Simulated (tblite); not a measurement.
C5H2ClO2 (doublet state).
SMILES with atom numbers: `[CH2:1][c:2]1[c:3]([Cl:4])[c:5](=[O:6])[c:7]1=[O:8]` (hydrogens: H9, H10 on C1)
Bond orders are those of one Lewis drawing.

Computed with GFN2-xTB (tblite), gas phase: L-BFGS steps from a force-field or distance-geometry start until the largest atomic force falls under 0.01 eV/Å.

At the end of the run (lengths in Å): C5–C7 1.544, C1–C2 1.347, C2–C7 1.505, C3–Cl4 1.669, C3–C5 1.463, C7=O8 1.193, C5=O6 1.202, C2–C3–C5 94.5°, C3–C5–C7 87.2°, C3–C5–O6 136.1°, C2–C3–Cl4 132.1°, H9–C1–C2–C3 -2°.

Task: These geometries were met on the way; a selection of coordinates is given. Order them by energy above the end point, lowest first.
A. C5–C7 1.525, C1–C2 1.327, C2–C7 1.523, C3–Cl4 1.683, C3–C5 1.476, C7=O8 1.214, C5=O6 1.226, C2–C3–C5 92.5°, C3–C5–C7 89.3°, C3–C5–O6 136.1°, C2–C3–Cl4 135.2°, H9–C1–C2–C3 -38°
B. C5–C7 1.372, C1–C2 1.467, C2–C7 1.386, C3–Cl4 1.778, C3–C5 1.382, C7=O8 1.257, C5=O6 1.263, C2–C3–C5 88.1°, C3–C5–C7 92.0°, C3–C5–O6 131.7°, C2–C3–Cl4 136.1°, H9–C1–C2–C3 -37°
C. C5–C7 1.559, C1–C2 1.343, C2–C7 1.517, C3–Cl4 1.670, C3–C5 1.459, C7=O8 1.186, C5=O6 1.178, C2–C3–C5 96.2°, C3–C5–C7 86.2°, C3–C5–O6 137.9°, C2–C3–Cl4 131.9°, H9–C1–C2–C3 -39°
D. C5–C7 1.544, C1–C2 1.359, C2–C7 1.525, C3–Cl4 1.707, C3–C5 1.475, C7=O8 1.195, C5=O6 1.206, C2–C3–C5 93.6°, C3–C5–C7 88.3°, C3–C5–O6 136.1°, C2–C3–Cl4 130.6°, H9–C1–C2–C3 -20°
E. C5–C7 1.536, C1–C2 1.369, C2–C7 1.530, C3–Cl4 1.681, C3–C5 1.461, C7=O8 1.194, C5=O6 1.213, C2–C3–C5 95.5°, C3–C5–C7 87.2°, C3–C5–O6 136.0°, C2–C3–Cl4 129.7°, H9–C1–C2–C3 -34°

Result: D (0.134 eV), E (0.242 eV), C (0.406 eV), A (0.724 eV), B (2.003 eV).

```
step  E above end (eV)  rms distance from the end, all atoms (Å)  largest force (eV/Å)  rms shift of all bonds from the end (Å)
  12             0.134                                     0.132                 0.869                                    0.015
  10             0.242                                     0.219                 0.972                                    0.014
   6             0.406                                     0.291                 1.952                                    0.012
   2             0.724                                     0.324                 2.745                                    0.017
   0             2.003                                     0.336                11.039                                    0.094
```

Rows stand in the order of the answer.

The GFN2-xTB geometry optimisation behind this (10 atoms in its input) took 0.2 s of wall time on one thread of Intel Xeon 6975P-C, with a peak memory of 0.18 GiB. The host was shared with other jobs, which can slow a run.
